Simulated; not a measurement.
All-electron atom: Hs18+ in [Hg] 5f(5/2: 6, 7/2: 3) 6p(1/2: 1, 3/2: 0) (not the ground configuration).

Calculated with a radial shooting solver on a logarithmic mesh with Libxc functionals: Dirac Kohn-Sham, PBE, spin-unpolarised, spherical densities, finite nucleus; Fermi nuclear charge, rms radius 5.97 fm (estimated from 0.836 A^(1/3) + 0.57 fm).

Energy parts (eV):
| part | energy |
|---|---|
| total | -1163387.76 |
| kinetic | 1598401.60 |
| electron-nucleus | -3129797.73 |
| Hartree | 385348.83 |
| exchange-correlation | -17340.46 |

Orbitals (lengths in bohr, moments of r in powers of bohr):
| orbital | occ. | eigenvalue (eV) | <1/r> | small-component weight |
|---|---|---|---|---|
| 1s1/2 | 2 | -173856.9 | 169.8 | 1.88e-01 |
| 2s1/2 | 2 | -35005.48 | 44.91 | 4.59e-02 |
| 2p1/2 | 2 | -34056.84 | 45.29 | 4.64e-02 |
| 2p3/2 | 4 | -25224.75 | 27.52 | 3.59e-02 |
| 3s1/2 | 2 | -9555.788 | 15.89 | 1.61e-02 |
| 3p1/2 | 2 | -9097.207 | 15.89 | 1.61e-02 |
| 3p3/2 | 4 | -6979.487 | 11.16 | 1.30e-02 |
| 3d3/2 | 4 | -6260.037 | 11.06 | 1.29e-02 |
| 3d5/2 | 6 | -5881.645 | 10.30 | 1.23e-02 |
| 4s1/2 | 2 | -2936.792 | 6.790 | 6.20e-03 |
| 4p1/2 | 2 | -2715.482 | 6.705 | 6.12e-03 |
| 4p3/2 | 4 | -2119.929 | 5.094 | 4.93e-03 |
| 4d3/2 | 4 | -1774.136 | 4.926 | 4.70e-03 |
| 4d5/2 | 6 | -1674.121 | 4.656 | 4.45e-03 |
| 4f5/2 | 6 | -1219.811 | 4.438 | 4.10e-03 |
| 4f7/2 | 8 | -1190.778 | 4.337 | 3.99e-03 |
| 5s1/2 | 2 | -1002.111 | 3.144 | 2.32e-03 |
| 5p1/2 | 2 | -904.9493 | 3.044 | 2.22e-03 |
| 5p3/2 | 4 | -735.7574 | 2.431 | 1.76e-03 |
| 5d3/2 | 4 | -592.1508 | 2.244 | 1.55e-03 |
| 5d5/2 | 6 | -566.6615 | 2.140 | 1.46e-03 |
| 6s1/2 | 2 | -432.1604 | 1.534 | 8.30e-04 |
| 5f5/2 | 6 | -395.3308 | 1.835 | 1.12e-03 |
| 6p1/2 | 1 | -393.5243 | 1.459 | 7.70e-04 |
| 5f7/2 | 3 | -389.5785 | 1.800 | 1.09e-03 |
| 6p3/2 | 0 | -344.3335 | 1.232 | 6.36e-04 |

The highest occupied level is 5f7/2 at -389.58 eV. The density falls to 0.001 e/bohr^3 at r = 1.94 bohr. The electron density at the nucleus is 2.461e+07 e/bohr^3.

Time and hardware: the calculation behind this took 0.2 s (wall time) on one thread (processor not recorded).
